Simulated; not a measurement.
Values are calculated unless marked as measured or tabulated.
Species: Zr I. Configuration: [Kr] 4d2 5s1.5 5p0.5 (fractional occupations, a model configuration).

Level of theory: Dirac Kohn-Sham, PBEsol, spin-unpolarised, spherical densities, point nucleus; open shells fill j = l - 1/2 first (a radial shooting solver on a logarithmic mesh with Libxc functionals).

Energy parts (eV):
part                       energy
total                  -97875.511
kinetic                101139.406
electron-nucleus      -236248.037
Hartree                 40280.289
exchange-correlation    -3047.169

Orbitals (lengths in bohr, moments of r in powers of bohr):
| orbital | occ. | eigenvalue (eV) | <r^2> | <r^4> | <1/r> |
|---|---|---|---|---|---|
| 1s1/2 | 2 | -17806.03 | 0.001854 | 8.885e-06 | 41.24 |
| 2s1/2 | 2 | -2467.326 | 0.03114 | 0.001675 | 9.336 |
| 2p1/2 | 2 | -2259.057 | 0.02362 | 0.001122 | 9.312 |
| 2p3/2 | 4 | -2173.287 | 0.02500 | 0.001243 | 8.910 |
| 3s1/2 | 2 | -404.5356 | 0.2413 | 0.09084 | 3.159 |
| 3p1/2 | 2 | -327.0273 | 0.2418 | 0.09638 | 3.054 |
| 3p3/2 | 4 | -313.3650 | 0.2528 | 0.1052 | 2.958 |
| 3d3/2 | 4 | -176.5967 | 0.2458 | 0.1199 | 2.755 |
| 3d5/2 | 6 | -174.1001 | 0.2495 | 0.1234 | 2.730 |
| 4s1/2 | 2 | -54.9688 | 1.670 | 4.260 | 1.121 |
| 4p1/2 | 2 | -34.1725 | 2.087 | 7.021 | 0.9970 |
| 4p3/2 | 4 | -32.3900 | 2.185 | 7.715 | 0.9702 |
| 4d3/2 | 2 | -4.1673 | 6.335 | 90.12 | 0.6065 |
| 4d5/2 | 0 | -4.0360 | 6.496 | 95.05 | 0.5994 |
| 5s1/2 | 1.5 | -4.8062 | 15.49 | 383.5 | 0.3472 |
| 5p1/2 | 0.5 | -1.8149 | 28.31 | 1390 | 0.2574 |
| 5p3/2 | 0 | -1.7091 | 29.77 | 1539 | 0.2508 |

The highest occupied level is 5p1/2 at -1.815 eV. The configuration is held as typed, so some empty levels lie below it. Summed over all electrons, <r^2> = 70.98 bohr^2, which gives a Langevin (diamagnetic) susceptibility term of -56.2 x 10^-6 cm^3/mol.

Cost: the run behind this took 0.22 s of wall time on one thread (processor not recorded).
